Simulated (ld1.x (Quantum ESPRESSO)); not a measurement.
## Ac (Z = 89), TM: configuration errors across variants

- Element: actinium (Ac)
- Generator: ld1.x (Quantum ESPRESSO) 7.5
- Type: norm-conserving Troullier–Martins (Kleinman–Bylander form)
- Functional: PBE
- Relativity: fully relativistic
- Frozen core: [Xe] 4f14 5d10 6s2
- Valence charge: 9
- Reference configuration: 6p6 6d2 7s1 7p0
- Partial waves: 7s (bound): rc 2.75 bohr; 6p (bound): rc 2.65 bohr; 6d (bound): rc 4.15 bohr; 5f channel at 0.1 Ry: rc 3.30 bohr
- Local potential: all-electron potential smoothed inside 3.55 bohr (lloc = -1)
- Core correction: Bessel-smoothed model core inside 2.00 bohr

Open shells are filled in proportion to 2j + 1 (rel_dist='average').

All-electron excitation energies from the reference (eV): (1) 6p6 6d1 7s2 7p0 -1.750; (2) 6p6 6d1 7s1 7p0 4.510; (3) 6p6 6d1 7s0 7p0 15.749; (4) 6p6 6d0 7s2 7p1 -0.399; (5) 6p6 6d2 7s0 7p0 5.823; (6) 6p6 6d1 7s0 7p1 7.994; (7) 6p6 6d1 7s0 7p2 3.959.

Tests that are not counted but printed errors over 1 eV. “wave 7s (bound): rc 2.75 bohr becomes 7s (bound): rc 2.36 bohr”: 6p6 6d1 7s2 7p0 (solver errors, printed error -24.8 eV); 6p6 6d1 7s1 7p0 (solver errors, printed error +5.2 eV). “wave 7s (bound): rc 2.75 bohr becomes 7s (bound): rc 3.54 bohr”: 6p6 6d1 7s1 7p0 (solver errors, printed error -10.4 eV); 6p6 6d0 7s2 7p1 (solver errors, printed error -482 eV). “wave 7s (bound): rc 2.75 bohr becomes 7s (bound): rc 3.82 bohr”: 6p6 6d1 7s1 7p0 (solver errors, printed error -1.9 eV); 6p6 6d0 7s2 7p1 (solver errors, printed error -334 eV). “wave 7s (bound): rc 2.75 bohr becomes 7s (bound): rc 4.06 bohr”: 6p6 6d1 7s1 7p0 (solver errors, printed error -5.0 eV); 6p6 6d0 7s2 7p1 (solver errors, printed error -334 eV).

2 further variants failed, have other tests or too few solved ones, and are left out.

A true bound ghost makes a file unfit for plane-wave use even where its test errors are small: the radial tests pick states by their node count and pass the ghost by. Where a test does run into it, the solver fails or the error is huge.

Errors AE − PS in meV (a dash: test not solved or not reliable):

```csv
change,(1),(2),(3),(4),(5),(6),(7),bound ghosts
base,-15,-34,-3.6,-95,-5.0,-2.4,-9.7,s
wave 7s (bound): rc 2.75 bohr becomes 7s (bound): rc 2.36 bohr,–,–,-20,-64,-24,-16,-21,s
wave 7s (bound): rc 2.75 bohr becomes 7s (bound): rc 2.60 bohr,-17,-37,-7.2,-100,-9.4,-4.4,-11,s
wave 7s (bound): rc 2.75 bohr becomes 7s (bound): rc 2.84 bohr,-14,-31,-2.7,-89,-3.9,-2.3,-9.9,s
wave 7s (bound): rc 2.75 bohr becomes 7s (bound): rc 3.02 bohr,-12,-21,-1.6,-70,-3.6,-3.2,-12,s
wave 7s (bound): rc 2.75 bohr becomes 7s (bound): rc 3.54 bohr,-14,–,+0.9,–,-6.0,-2.1,-11,s
wave 7s (bound): rc 2.75 bohr becomes 7s (bound): rc 3.82 bohr,-15,–,+1.7,–,-6.3,-1.3,-10,s
wave 7s (bound): rc 2.75 bohr becomes 7s (bound): rc 4.06 bohr,-14,–,+0.1,–,-6.1,-2.7,-12,s
```

Question: Give the same row for: wave 7s (bound): rc 2.75 bohr becomes 7s (bound): rc 3.30 bohr.

Answer: -13, -13, -0.6, –, -5.1, -3.2, -12; bound ghosts: s. Not counted: 6p6 6d0 7s2 7p1 (solver errors, printed error -472 eV).

Time and hardware: 9 timed runs behind this took 2.3 to 3.1 s of wall time each (median 2.7 s), on one thread (processor not recorded).
